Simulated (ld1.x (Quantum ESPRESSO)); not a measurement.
## PBEsol RRKJ dataset for vanadium (V), scalar-relativistic all-electron reference.

- Element: V (Z = 23)
- Generator: ld1.x (Quantum ESPRESSO) 7.5
- Type: norm-conserving RRKJ (Kleinman–Bylander form)
- Functional: PBEsol
- Relativity: scalar-relativistic
- Frozen core: [Ne] 3s2
- Valence charge: 11
- Reference configuration: 3p6 3d3 4s1.5 4p0 (charge +0.5)
- Partial waves: 4s (bound): rc 2.05 bohr; 3p (bound): rc 1.25 bohr; 3d (bound): rc 1.00 bohr
- Local potential: the d channel
- Core correction: Bessel-smoothed model core inside 0.95 bohr
- rho0: 0.001

All-electron outer shells of the reference configuration (PBEsol, scalar-relativistic, ld1.x):

| shell | level (eV) | outermost node (bohr) | outermost maximum (bohr) |
| --- | --- | --- | --- |
| 3s | -73.66 | 0.38 | 0.82 |
| 3p | -47.58 | 0.35 | 0.84 |
| 3d | -8.76 | – | 0.90 |
| 4s | -7.72 | 1.17 | 2.69 |
| 4p | -4.01 | 1.29 | 3.37 |

Task: Does the generator finish with these settings?

Result: No. ld1.x (Quantum ESPRESSO) 7.5 stopped with "compute_chi: n is too large": the Bessel-function wave could not be built (negative determinant in compute_phi), and the routine for χ then failed on it.

Time and hardware: the run behind this lasted 0.6 s of wall time on one thread (processor not recorded).
